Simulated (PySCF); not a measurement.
PySCF input for V(OH)3 (H₃O₃V), SMILES [OH][V]([OH])[OH] (connectivity only; charge and spin as stated), neutral, multiplicity 3, PBE/def2-TZVPD. The structure is a stationary point at B3LYP-D3(BJ)/def2-SVP. The geometry has at least one imaginary mode, so it is a saddle point at that level. The spin state was assumed, not searched. Other conformers were not sampled.

```python
import numpy as np
from pyscf import gto, scf, dft, lo
from pyscf.data import radii
from pyscf.prop.polarizability import uks as pol

mol = gto.M(
    atom='''
    V     0.09439082   -0.03789661   -0.00000000
    O    -0.03866030   -0.77600230   -1.60352672
    H    -0.41705001   -1.50958240   -2.09797887
    O     0.01396596    1.75923885    0.00000001
    H    -0.83005170    2.23291275    0.00000001
    O    -0.03866030   -0.77600230    1.60352673
    H    -0.41705000   -1.50958240    2.09797887
    ''',
    basis='def2-TZVPD',
    charge=0,
    spin=2,
    max_memory=1600,
    verbose=4,
)
mf = dft.UKS(mol, xc='pbe').density_fit(auxbasis='def2-universal-jkfit')
mf.grids.level = 3
mf.conv_tol = 1e-10
mf.max_cycle = 100
mf.kernel()
fine, coarse = mf.grids, dft.Grids(mol).set(level=1).build(with_non0tab=True)
for _ in range(3):  # follow internal instabilities
    mf.grids = coarse
    mo, _, stable, _ = mf.stability(return_status=True, nroots=4)
    mf.grids = fine
    if stable:
        break
    mf.kernel(mf.make_rdm1(mo, mf.mo_occ))
mf.analyze()

# [left out here: the lines that compute and print the populations, bond orders and multipoles]
```

Log of the run:

```
[...]
spin_pop of  4 H 3py       0.00011
spin_pop of  4 H 3pz       0.00002
spin_pop of  5 O 1s        0.00000
spin_pop of  5 O 2s       -0.00032
spin_pop of  5 O 3s        0.00053
spin_pop of  5 O 4s        0.00005
spin_pop of  5 O 5s        0.00024
spin_pop of  5 O 6s        0.00010
spin_pop of  5 O 2px      -0.01581
spin_pop of  5 O 2py      -0.01036
spin_pop of  5 O 2pz      -0.01174
spin_pop of  5 O 3px       0.00089
spin_pop of  5 O 3py       0.00017
spin_pop of  5 O 3pz       0.00082
spin_pop of  5 O 4px       0.00002
spin_pop of  5 O 4py       0.00003
spin_pop of  5 O 4pz       0.00003
spin_pop of  5 O 5px       0.00000
spin_pop of  5 O 5py       0.00002
spin_pop of  5 O 5pz       0.00006
spin_pop of  5 O 3dxy     -0.00001
spin_pop of  5 O 3dyz      0.00000
spin_pop of  5 O 3dz^2     0.00004
spin_pop of  5 O 3dxz      0.00008
spin_pop of  5 O 3dx2-y2    0.00002
spin_pop of  5 O 4dxy      0.00002
spin_pop of  5 O 4dyz      0.00004
spin_pop of  5 O 4dz^2     0.00006
spin_pop of  5 O 4dxz      0.00010
spin_pop of  5 O 4dx2-y2    0.00001
spin_pop of  5 O 5dxy      0.00004
spin_pop of  5 O 5dyz      0.00006
spin_pop of  5 O 5dz^2     0.00008
spin_pop of  5 O 5dxz      0.00013
spin_pop of  5 O 5dx2-y2    0.00003
spin_pop of  5 O 4f-3      0.00000
spin_pop of  5 O 4f-2      0.00000
spin_pop of  5 O 4f-1      0.00000
spin_pop of  5 O 4f+0      0.00000
spin_pop of  5 O 4f+1      0.00000
spin_pop of  5 O 4f+2      0.00000
spin_pop of  5 O 4f+3      0.00000
spin_pop of  6 H 1s        0.00463
spin_pop of  6 H 2s       -0.00000
spin_pop of  6 H 3s       -0.00001
spin_pop of  6 H 2px       0.00016
spin_pop of  6 H 2py       0.00003
spin_pop of  6 H 2pz       0.00011
spin_pop of  6 H 3px       0.00024
spin_pop of  6 H 3py       0.00016
spin_pop of  6 H 3pz       0.00021
 ** Mulliken Spin Density (per atom)  **
spin density of  0 V =      2.04996
spin density of  1 O =     -0.03455
spin density of  2 H =      0.00554
spin density of  3 O =     -0.01163
spin density of  4 H =      0.01969
spin density of  5 O =     -0.03455
spin density of  6 H =      0.00554
 ** Mulliken pop alpha/beta on meta-lowdin orthogonal AOs **
 ** Mulliken pop       alpha | beta **
pop of  0 V 1s        1.00000 | 1.00000
pop of  0 V 2s        0.99990 | 0.99990
pop of  0 V 3s        0.99992 | 0.99978
pop of  0 V 4s        0.28396 | 0.09230
pop of  0 V 5s        0.00280 | 0.00061
pop of  0 V 6s        0.00034 | 0.00027
pop of  0 V 2px       0.99998 | 0.99998
pop of  0 V 2py       0.99997 | 0.99998
pop of  0 V 2pz       0.99997 | 0.99998
pop of  0 V 3px       0.99994 | 0.99986
pop of  0 V 3py       0.99975 | 0.99971
pop of  0 V 3pz       0.99961 | 0.99963
pop of  0 V 4px       0.00468 | 0.00266
pop of  0 V 4py       0.00314 | 0.00212
pop of  0 V 4pz       0.00225 | 0.00191
pop of  0 V 5px       0.00062 | 0.00035
pop of  0 V 5py       0.00099 | 0.00074
pop of  0 V 5pz       0.00083 | 0.00066
pop of  0 V 6px       0.00015 | 0.00007
pop of  0 V 6py       0.00017 | 0.00014
pop of  0 V 6pz       0.00018 | 0.00018
pop of  0 V 3dxy      0.95190 | 0.08981
pop of  0 V 3dyz      0.30925 | 0.25666
pop of  0 V 3dz^2     0.54410 | 0.17158
pop of  0 V 3dxz      0.21292 | 0.16028
pop of  0 V 3dx2-y2    0.62628 | 0.11767
pop of  0 V 4dxy      0.00145 | 0.00034
pop of  0 V 4dyz      0.00056 | 0.00062
pop of  0 V 4dz^2     0.00186 | 0.00112
pop of  0 V 4dxz      0.00011 | 0.00013
pop of  0 V 4dx2-y2    0.00099 | 0.00066
pop of  0 V 5dxy      0.00013 | 0.00010
pop of  0 V 5dyz      0.00025 | 0.00025
pop of  0 V 5dz^2     0.00021 | 0.00013
pop of  0 V 5dxz      0.00004 | 0.00004
pop of  0 V 5dx2-y2    0.00021 | 0.00016
pop of  0 V 6dxy      0.00050 | 0.00002
pop of  0 V 6dyz      0.00015 | 0.00014
pop of  0 V 6dz^2     0.00047 | 0.00021
pop of  0 V 6dxz      0.00002 | 0.00001
pop of  0 V 6dx2-y2    0.00031 | 0.00013
pop of  0 V 4f-3      0.00009 | 0.00011
pop of  0 V 4f-2      0.00012 | 0.00011
pop of  0 V 4f-1      0.00028 | 0.00027
pop of  0 V 4f+0      0.00033 | 0.00031
pop of  0 V 4f+1      0.00017 | 0.00023
pop of  0 V 4f+2      0.00022 | 0.00022
pop of  0 V 4f+3      0.00009 | 0.00010
pop of  1 O 1s        0.99997 | 0.99997
pop of  1 O 2s        0.84284 | 0.84317
pop of  1 O 3s        0.00237 | 0.00184
pop of  1 O 4s        0.00033 | 0.00028
pop of  1 O 5s        0.00029 | 0.00006
pop of  1 O 6s        0.00012 | 0.00002
pop of  1 O 2px       0.85825 | 0.87405
pop of  1 O 2py       0.80403 | 0.81439
pop of  1 O 2pz       0.82179 | 0.83353
pop of  1 O 3px       0.00349 | 0.00260
pop of  1 O 3py       0.00238 | 0.00221
pop of  1 O 3pz       0.00298 | 0.00216
pop of  1 O 4px       0.00014 | 0.00012
pop of  1 O 4py       0.00030 | 0.00028
pop of  1 O 4pz       0.00032 | 0.00028
pop of  1 O 5px       0.00016 | 0.00016
pop of  1 O 5py       0.00020 | 0.00017
pop of  1 O 5pz       0.00028 | 0.00022
pop of  1 O 3dxy      0.00071 | 0.00073
pop of  1 O 3dyz      0.00097 | 0.00096
pop of  1 O 3dz^2     0.00035 | 0.00031
pop of  1 O 3dxz      0.00049 | 0.00041
pop of  1 O 3dx2-y2    0.00053 | 0.00051
pop of  1 O 4dxy      0.00012 | 0.00011
pop of  1 O 4dyz      0.00025 | 0.00021
pop of  1 O 4dz^2     0.00019 | 0.00013
pop of  1 O 4dxz      0.00025 | 0.00015
pop of  1 O 4dx2-y2    0.00014 | 0.00012
pop of  1 O 5dxy      0.00014 | 0.00010
pop of  1 O 5dyz      0.00036 | 0.00030
pop of  1 O 5dz^2     0.00027 | 0.00019
pop of  1 O 5dxz      0.00030 | 0.00017
pop of  1 O 5dx2-y2    0.00014 | 0.00012
pop of  1 O 4f-3      0.00003 | 0.00003
pop of  1 O 4f-2      0.00015 | 0.00015
pop of  1 O 4f-1      0.00008 | 0.00008
pop of  1 O 4f+0      0.00009 | 0.00009
pop of  1 O 4f+1      0.00003 | 0.00002
pop of  1 O 4f+2      0.00010 | 0.00010
pop of  1 O 4f+3      0.00009 | 0.00009
pop of  2 H 1s        0.31433 | 0.30970
pop of  2 H 2s        0.00388 | 0.00389
pop of  2 H 3s        0.00318 | 0.00319
pop of  2 H 2px       0.00156 | 0.00140
pop of  2 H 2py       0.00100 | 0.00096
pop of  2 H 2pz       0.00133 | 0.00122
pop of  2 H 3px       0.00043 | 0.00019
pop of  2 H 3py       0.00034 | 0.00017
pop of  2 H 3pz       0.00045 | 0.00025
pop of  3 O 1s        0.99997 | 0.99997
pop of  3 O 2s        0.86411 | 0.85657
pop of  3 O 3s        0.00299 | 0.00176
pop of  3 O 4s        0.00033 | 0.00028
pop of  3 O 5s        0.00022 | 0.00008
pop of  3 O 6s        0.00009 | 0.00003
pop of  3 O 2px       0.79841 | 0.78209
pop of  3 O 2py       0.78284 | 0.80338
pop of  3 O 2pz       0.89119 | 0.91094
pop of  3 O 3px       0.00359 | 0.00206
pop of  3 O 3py       0.00241 | 0.00178
pop of  3 O 3pz       0.00305 | 0.00299
pop of  3 O 4px       0.00028 | 0.00021
pop of  3 O 4py       0.00027 | 0.00018
pop of  3 O 4pz       0.00012 | 0.00011
pop of  3 O 5px       0.00019 | 0.00012
pop of  3 O 5py       0.00021 | 0.00016
pop of  3 O 5pz       0.00027 | 0.00027
pop of  3 O 3dxy      0.00147 | 0.00138
pop of  3 O 3dyz      0.00020 | 0.00021
pop of  3 O 3dz^2     0.00088 | 0.00082
pop of  3 O 3dxz      0.00068 | 0.00072
pop of  3 O 3dx2-y2    0.00124 | 0.00123
pop of  3 O 4dxy      0.00047 | 0.00033
pop of  3 O 4dyz      0.00014 | 0.00012
pop of  3 O 4dz^2     0.00023 | 0.00015
pop of  3 O 4dxz      0.00018 | 0.00018
pop of  3 O 4dx2-y2    0.00020 | 0.00016
pop of  3 O 5dxy      0.00057 | 0.00035
pop of  3 O 5dyz      0.00017 | 0.00015
pop of  3 O 5dz^2     0.00022 | 0.00014
pop of  3 O 5dxz      0.00005 | 0.00004
pop of  3 O 5dx2-y2    0.00015 | 0.00005
pop of  3 O 4f-3      0.00017 | 0.00017
pop of  3 O 4f-2      0.00002 | 0.00002
pop of  3 O 4f-1      0.00004 | 0.00004
pop of  3 O 4f+0      0.00004 | 0.00004
pop of  3 O 4f+1      0.00009 | 0.00009
pop of  3 O 4f+2      0.00000 | 0.00000
pop of  3 O 4f+3      0.00003 | 0.00003
pop of  4 H 1s        0.33226 | 0.31427
pop of  4 H 2s        0.00368 | 0.00345
pop of  4 H 3s        0.00291 | 0.00288
pop of  4 H 2px       0.00138 | 0.00094
pop of  4 H 2py       0.00115 | 0.00117
pop of  4 H 2pz       0.00189 | 0.00189
pop of  4 H 3px       0.00109 | 0.00022
pop of  4 H 3py       0.00034 | 0.00023
pop of  4 H 3pz       0.00027 | 0.00025
pop of  5 O 1s        0.99997 | 0.99997
pop of  5 O 2s        0.84284 | 0.84317
pop of  5 O 3s        0.00237 | 0.00184
pop of  5 O 4s        0.00033 | 0.00028
pop of  5 O 5s        0.00029 | 0.00006
pop of  5 O 6s        0.00012 | 0.00002
pop of  5 O 2px       0.85825 | 0.87405
pop of  5 O 2py       0.80403 | 0.81439
pop of  5 O 2pz       0.82179 | 0.83353
pop of  5 O 3px       0.00349 | 0.00260
pop of  5 O 3py       0.00238 | 0.00221
pop of  5 O 3pz       0.00298 | 0.00216
pop of  5 O 4px       0.00014 | 0.00012
pop of  5 O 4py       0.00030 | 0.00028
pop of  5 O 4pz       0.00032 | 0.00028
pop of  5 O 5px       0.00016 | 0.00016
pop of  5 O 5py       0.00020 | 0.00017
pop of  5 O 5pz       0.00028 | 0.00022
pop of  5 O 3dxy      0.00071 | 0.00073
pop of  5 O 3dyz      0.00097 | 0.00096
pop of  5 O 3dz^2     0.00035 | 0.00031
pop of  5 O 3dxz      0.00049 | 0.00041
pop of  5 O 3dx2-y2    0.00053 | 0.00051
pop of  5 O 4dxy      0.00012 | 0.00011
pop of  5 O 4dyz      0.00025 | 0.00021
pop of  5 O 4dz^2     0.00019 | 0.00013
pop of  5 O 4dxz      0.00025 | 0.00015
pop of  5 O 4dx2-y2    0.00014 | 0.00012
pop of  5 O 5dxy      0.00014 | 0.00010
pop of  5 O 5dyz      0.00036 | 0.00030
pop of  5 O 5dz^2     0.00027 | 0.00019
pop of  5 O 5dxz      0.00030 | 0.00017
pop of  5 O 5dx2-y2    0.00014 | 0.00012
pop of  5 O 4f-3      0.00003 | 0.00003
pop of  5 O 4f-2      0.00015 | 0.00015
pop of  5 O 4f-1      0.00008 | 0.00008
pop of  5 O 4f+0      0.00009 | 0.00009
pop of  5 O 4f+1      0.00003 | 0.00002
pop of  5 O 4f+2      0.00010 | 0.00010
pop of  5 O 4f+3      0.00009 | 0.00009
pop of  6 H 1s        0.31433 | 0.30970
pop of  6 H 2s        0.00388 | 0.00389
pop of  6 H 3s        0.00318 | 0.00319
pop of  6 H 2px       0.00156 | 0.00140
pop of  6 H 2py       0.00100 | 0.00096
pop of  6 H 2pz       0.00133 | 0.00122
pop of  6 H 3px       0.00043 | 0.00019
pop of  6 H 3py       0.00034 | 0.00017
pop of  6 H 3pz       0.00045 | 0.00025
In total            26.00000 | 24.00000
 [note: PySCF takes these on meta-Lowdin orbitals]
 ** Mulliken atomic charges   ( Nelec_alpha | Nelec_beta ) **
charge of  0V =      1.14560  (    11.95218      9.90222 )
charge of  1O =     -0.72661  (     4.34603      4.38058 )
charge of  2H =      0.35252  (     0.32651      0.32097 )
charge of  3O =     -0.72715  (     4.35776      4.36939 )
charge of  4H =      0.32973  (     0.34498      0.32529 )
charge of  5O =     -0.72661  (     4.34603      4.38058 )
charge of  6H =      0.35252  (     0.32651      0.32097 )
Dipole moment(X, Y, Z, Debye): -1.85954, -2.30493,  0.00002
Mulliken charges [ 1.5561 -0.7765  0.2476 -0.7642  0.2659 -0.7765  0.2476] spin [ 2.0486 -0.0307  0.0099 -0.0391  0.0319 -0.0307  0.0099]
lowdin charges [ 0.9166 -0.3128  0.0172 -0.3293  0.0039 -0.3128  0.0172] spin [1.8964 0.0124 0.009  0.0404 0.0205 0.0124 0.009 ]
meta_lowdin charges [ 1.1456 -0.7266  0.3525 -0.7272  0.3297 -0.7266  0.3525] spin [ 2.05   -0.0345  0.0055 -0.0116  0.0197 -0.0346  0.0055]
bond order V1-O2: Mayer 0.823, Wiberg (Lowdin) 1.652
bond order V1-H3: Mayer 0.032, Wiberg (Lowdin) 0.127
bond order O2-H3: Mayer 0.958, Wiberg (Lowdin) 1.324
bond order V1-O4: Mayer 0.805, Wiberg (Lowdin) 1.574
bond order O2-O4: Mayer 0.063, Wiberg (Lowdin) 0.159
bond order V1-H5: Mayer 0.044, Wiberg (Lowdin) 0.137
bond order O4-H5: Mayer 0.932, Wiberg (Lowdin) 1.334
bond order V1-O6: Mayer 0.823, Wiberg (Lowdin) 1.652
bond order O2-O6: Mayer 0.075, Wiberg (Lowdin) 0.122
bond order O4-O6: Mayer 0.063, Wiberg (Lowdin) 0.159
bond order V1-H7: Mayer 0.032, Wiberg (Lowdin) 0.127
bond order O6-H7: Mayer 0.958, Wiberg (Lowdin) 1.324
dipole / D [-1.8595 -2.3049  0.    ] traceless quadrupole (Buckingham) / D A [[-0.4842 -1.3694  0.    ]
 [-1.3694  2.435  -0.    ]
 [ 0.     -0.     -1.9508]]
ESP charges [ 0.7456 -0.6355  0.3836 -0.5476  0.3058 -0.6355  0.3836]
Isotropic polarizability 55.152649682
Polarizability anisotropy 13.9936377757
```

The run converged.

Cost: about 5 core-minutes (a rough figure).
